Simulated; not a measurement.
A set of 12 reactions (isomerisation), with CCSD(T)/CBS values in kJ/mol:

```
                                            reaction      ΔE
                       `CN1B[SiH2]1` → `CB1N[SiH2]1`   -68.6
`C[Si@H]1C[Si@@H]1[SiH3]` → `C=C[SiH]([SiH3])[SiH3]`   -25.9
    `N=[CH][Al]1[CH2][CH2]1` → `C=C1[CH2][AlH][NH]1`  -218.4
                                  `C1NCN1` → `CNC=N`  -112.8
                               `C=C(O)CO` → `COCC=O`    36.4
        `[SiH3][CH2][AlH][TeH]` → `C[Te][AlH][SiH3]`    40.9
                           `OB/C=N/CS` → `CNB(S)C=O`   -95.5
                               `NC1=COC1` → `CCOC#N`  -105.1
             `O[CH2][GeH2][SiH3]` → `CO[SiH2][GeH3]`  -108.1
                          `CC1OCCCO1` → `CCOC(=O)CC`   -89.0
                         `C1=CCC=CC1` → `C1=CCCC=C1`    -0.6
                   `FCOC(F)C(F)F` → `OCC(F)(F)C(F)F`   -22.5
```

Program: an electronic-structure code. Geometries: PBE0-D4/def2-TZVP. ΔE: electronic, gas phase. CCSD(T)/CBS adds triple-zeta CCSD(T) − MP2 to the extrapolated MP2 energy (def2 sets, frozen cores). DFT in def2-TZVPP. B3LYP here is the variant with VWN-RPA as its local correlation; programs differ in this. def2 core potentials past Kr. For Ge, Te outer-core shells are correlated without core-valence functions, which leaves a few kJ/mol of doubt a bond. Scalar relativity is left out up to krypton. One conformer a species, not always the lowest.

Q: Give the mean, mean absolute and largest difference (level minus CCSD(T)/CBS, kJ/mol) for: PBE-D4, PBE0-D4, ωB97X-V, PBE, r2SCAN, B3LYP, MP2/def2-TZVPP, SCS-MP2/def2-TZVPP, CCSD/def2-TZVPP, CCSD(T)/def2-TZVPP, MP2/def2-QZVPP, HF/CBS(def2), MP2/CBS(def2), CCSD/CBS(def2). (Estimate.)

A: Computed: 
```tsv
level	mean	mean absolute	largest
PBE-D4	1.8	9.7	29.6
PBE0-D4	2.8	6.7	23.4
ωB97X-V	-0.1	4.5	-12.7
PBE	1.3	10.3	25.1
r2SCAN	-1.9	6.8	20.0
B3LYP	-5.7	8.5	-23.5
MP2/def2-TZVPP	-0.8	4.5	12.9
SCS-MP2/def2-TZVPP	-2.9	5.7	-19.0
CCSD/def2-TZVPP	-1.6	4.3	-14.6
CCSD(T)/def2-TZVPP	-0.9	2.6	-9.0
MP2/def2-QZVPP	-0.3	4.4	15.0
HF/CBS(def2)	-13.0	20.4	-79.7
MP2/CBS(def2)	0.1	4.6	16.8
CCSD/CBS(def2)	-0.7	2.6	-10.7
```

The largest T1 diagnostic in the set is 0.015, for `CNB(S)C=O` (customary mark 0.02).

CCSD(T)/CBS is a level of theory with its own doubt, and the functionals carry their triple-zeta basis error, so these figures describe this set and don't rank the functionals.

Wall-clock times of runs on species here (10 to 17 atoms): PBE-D4/def2-TZVPP single point (24 runs), 1.2 to 8.5 s each on 2 to 4 threads, plus one NVIDIA H100 GPU for 6 of the runs; wB97X-V/def2-TZVPP single point (24 runs), 2.4 to 22 s each on 2 to 4 threads, plus one NVIDIA H100 GPU for 6 of the runs; PBE0-D4/def2-TZVP relaxation (24 runs), 11 to 68 s each on 2 to 4 threads, plus one NVIDIA H100 GPU for 6 of the runs; PBE0-D4/def2-TZVP vibrational analysis (12 runs), 64 s to 4.7 min each on 2 to 4 threads, plus one NVIDIA H100 GPU for one of the runs. They ran on various AMD EPYC, Arm Neoverse and Intel Xeon processors (where recorded). Some hosts and some GPUs were shared, and the program was a development build.
